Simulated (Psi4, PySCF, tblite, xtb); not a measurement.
Intermolecular potential of H2S ··· C4H4S (SMILES S and c1ccsc1). Monomers: optimised at B3LYP-D3(BJ) (def2-TZVP), held rigid. Orientation: lowest of the rigid-body minima from ten starts at GFN2-xTB. Only R, the distance of the centres of mass, is varied, so the lowest point isn't the relaxed dimer.

Methods: GFN2-xTB (tblite); RHF/3-21G = restricted Hartree-Fock/3-21G, no counterpoise correction (PySCF); GFN1-xTB (xtb); SAPT0/jun-cc-pVDZ, frozen core (Psi4).

Interaction energies in kJ/mol; the last columns give the difference from SAPT0:

| R / Å | GFN2-xTB | RHF/3-21G | GFN1-xTB | SAPT0/jun-cc-pVDZ | GFN2-xTB − SAPT0/jun-cc-pVDZ | RHF/3-21G − SAPT0/jun-cc-pVDZ | GFN1-xTB − SAPT0/jun-cc-pVDZ |
|---|---|---|---|---|---|---|---|
| 3.10 | -0.24 | 31.06 | 1.01 | 17.60 | -17.84 | 13.47 | -16.59 |
| 3.30 | -6.66 | 12.57 | -5.12 | 3.30 | -9.96 | 9.27 | -8.42 |
| 3.52 | -8.89 | 2.82 | -6.82 | -3.55 | -5.34 | 6.37 | -3.27 |
| 3.70 | -8.96 | -0.89 | -6.63 | -5.56 | -3.40 | 4.67 | -1.07 |
| 3.89 | -8.31 | -2.63 | -5.94 | -6.00 | -2.31 | 3.37 | 0.06 |
| 4.10 | -7.28 | -3.20 | -5.07 | -5.59 | -1.69 | 2.39 | 0.53 |
| 4.37 | -5.89 | -3.01 | -4.06 | -4.66 | -1.23 | 1.65 | 0.60 |
| 4.69 | -4.42 | -2.41 | -3.09 | -3.57 | -0.85 | 1.16 | 0.48 |
| 5.19 | -2.73 | -1.64 | -1.98 | -2.32 | -0.41 | 0.68 | 0.34 |
| 5.86 | -1.40 | -1.10 | -1.06 | -1.35 | -0.05 | 0.26 | 0.29 |
| 6.94 | -0.50 | -0.65 | -0.40 | -0.66 | 0.16 | 0.01 | 0.26 |
| 8.23 | -0.16 | -0.38 | -0.15 | -0.33 | 0.17 | -0.04 | 0.19 |

GFN2-xTB is furthest from SAPT0/jun-cc-pVDZ at 3.10 (-17.84 kJ/mol, below); its mean absolute difference over the points is 3.62 kJ/mol.

RHF/3-21G is furthest from SAPT0/jun-cc-pVDZ at 3.10 (13.47 kJ/mol, above); its mean absolute difference over the points is 3.61 kJ/mol.

GFN1-xTB is furthest from SAPT0/jun-cc-pVDZ at 3.10 (-16.59 kJ/mol, below); its mean absolute difference over the points is 2.67 kJ/mol.
